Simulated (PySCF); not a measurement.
CH$_{3}$N$_{2}$S (SMILES [NH]C(N)=S), doublet, at a GFN2-xTB geometry. Base run: CASSCF(3,5)/6-31G* run with PySCF.

Here is a job for PySCF.
```python
from pyscf import gto, scf, mcscf
import numpy

mol = gto.M(
    atom='''
N     0.926540   -0.935804    0.872501
C    -0.029205   -0.357232    0.268196
N    -1.297675   -0.776740    0.374054
S     0.278330    1.035925   -0.744927
H     1.857206   -0.566127    0.747514
H    -1.502357   -1.574730    0.949530
H    -2.034963   -0.302743   -0.113281
''',
    basis='6-31g*',
    charge=0,
    spin=1,
    verbose=4,
)

mf = scf.ROHF(mol)
mf.kernel()
mc = mcscf.CASSCF(mf, 5, 3)
mc.fix_spin_(ss=0.75)
mc.kernel()
occ = numpy.linalg.eigvalsh(mc.fcisolver.make_rdm1(mc.ci, mc.ncas, mc.nelecas))[::-1]
ss = mc.fcisolver.spin_square(mc.ci, mc.ncas, mc.nelecas)[0]
print('natural occupations', occ.round(4), ' <S^2>', round(ss, 4))
```

Each row names what was changed in the base input (with any setting that the change needs).

```json
[
 {"change": "base", "ΔE vs base (kcal/mol)": "0.000", "natural occupations": "1.94 1.00 0.06 0.00 0.00", "<S^2> of the state": "0.75", "core-seconds (rough)": "9", "outcome": "converged"},
 {"change": "active space = 7 electrons, 7 orbitals", "ΔE vs base (kcal/mol)": "-22.79", "natural occupations": "1.99 1.98 1.95 1.00 0.05 0.02 0.01", "<S^2> of the state": "0.75", "core-seconds (rough)": "20", "outcome": "converged"},
 {"change": "orbitals = fixed (CASCI)", "ΔE vs base (kcal/mol)": "12.89", "natural occupations": "1.98 1.00 0.02 0.00 0.00", "<S^2> of the state": "0.75", "core-seconds (rough)": "2", "outcome": "converged"},
 {"change": "active space = 9 electrons, 9 orbitals", "ΔE vs base (kcal/mol)": "-", "natural occupations": "-", "<S^2> of the state": "-", "core-seconds (rough)": "-", "outcome": "not converged"},
 {"change": "orbitals = fixed (CASCI); correction = SC-NEVPT2", "ΔE vs base (kcal/mol)": "-335.9", "natural occupations": "1.98 1.00 0.02 0.00 0.00", "<S^2> of the state": "0.75", "core-seconds (rough)": "2", "outcome": "converged"},
 {"change": "state_average = 2 states", "ΔE vs base (kcal/mol)": "…", "natural occupations": "-", "<S^2> of the state": "-", "core-seconds (rough)": "10", "outcome": "converged"},
 {"change": "solver = newton", "ΔE vs base (kcal/mol)": "0.000", "natural occupations": "1.94 1.00 0.06 0.00 0.00", "<S^2> of the state": "0.75", "core-seconds (rough)": "7", "outcome": "converged"},
 {"change": "correction = SC-NEVPT2", "ΔE vs base (kcal/mol)": "-330.9", "natural occupations": "1.94 1.00 0.06 0.00 0.00", "<S^2> of the state": "0.75", "core-seconds (rough)": "10", "outcome": "converged"},
 {"change": "active space = 9 electrons, 7 orbitals", "ΔE vs base (kcal/mol)": "…", "natural occupations": "…", "<S^2> of the state": "0.75", "core-seconds (rough)": "20", "outcome": "converged"},
 {"change": "fix_spin_ = off", "ΔE vs base (kcal/mol)": "0.000", "natural occupations": "1.94 1.00 0.06 0.00 0.00", "<S^2> of the state": "0.75", "core-seconds (rough)": "8", "outcome": "converged"},
 {"change": "active space = 5 electrons, 6 orbitals", "ΔE vs base (kcal/mol)": "-", "natural occupations": "-", "<S^2> of the state": "-", "core-seconds (rough)": "-", "outcome": "not converged"}
]
```

Q: What belongs in the gaps?

A: 
- state_average = 2 states, ΔE vs base (kcal/mol): 8.05
- active space = 9 electrons, 7 orbitals, ΔE vs base (kcal/mol): -20.46
- active space = 9 electrons, 7 orbitals, natural occupations: 2.00 2.00 1.98 1.95 1.00 0.06 0.02

Active orbitals are taken around the Fermi level unless the row says otherwise; CASSCF can end in different local minima, and two programs can end on different orbitals. State-averaged rows give the lowest state.

Open shells are given as the SCF converged; they aren't shown to be the lowest states, and a large step between rows can be another state.
